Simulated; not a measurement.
C₂H₅O₂, charge +1, quintet, geometry from GFN2-xTB of the parent state (a higher spin typed on purpose: for a closed-shell molecule this is an excited state); the program with B3LYP/STO-3G.

The program was given this input:
Input:
```yaml
crystal:
  periodic: [false, false, false]
  atoms:
    - {symbol: C, position_ang: [-1.47911306, 0.20201824, -0.17959624]}
    - {symbol: O, position_ang: [-0.33835513, -0.62648637, -0.47029081]}
    - {symbol: C, position_ang: [0.81984470, -0.37706961, -0.06959347]}
    - {symbol: O, position_ang: [1.22790171, 0.58980123, 0.63241273]}
    - {symbol: H, position_ang: [-1.35167712, 1.20325766, -0.59699882]}
    - {symbol: H, position_ang: [-2.32544637, -0.28288392, -0.66549758]}
    - {symbol: H, position_ang: [-1.66304854, 0.25071784, 0.89592283]}
    - {symbol: H, position_ang: [1.59060464, -1.09833454, -0.36903380]}
    - {symbol: H, position_ang: [0.58880493, 1.27103228, 0.93377029]}
basis:
  gaussian:
    orbitals: STO-3G
hamiltonian:
  xc: b3lyp
total_charge: 1
magnetization: {spin_polarized: true, initial_magnetization: 4}
```

What the program printed (banner, timings and long lists left out):

```
Functional definition: B3LYP
356 factors; integrals over basis functions are off by at most 4.3e-5 eV
mean field evaluation 1: about -6141.3389 eV, gradient 9.6e0 eV
mean field evaluation 2: about -6141.5881 eV, gradient 9.1e0 eV
mean field evaluation 4: about -6142.2265 eV, gradient 2.1e0 eV
mean field evaluation 8: about -6142.2636 eV, gradient 7.0e-2 eV
mean field evaluation 16: about -6142.2639 eV, gradient 4.3e-5 eV
mean field -6142.26394470 eV, -225.7240365919 hartree, gradient 4.3e-5 eV, S^2 6.002413; 2 other end points of the search recorded, 0 dependent functions left out
reference -6142.26412102 eV, -225.7240430712 hartree; 18, 14 occupied and 7, 11 virtual orbitals, 356 factors
Total energy: -6142.26412102 eV, -225.7240430712 hartree
```
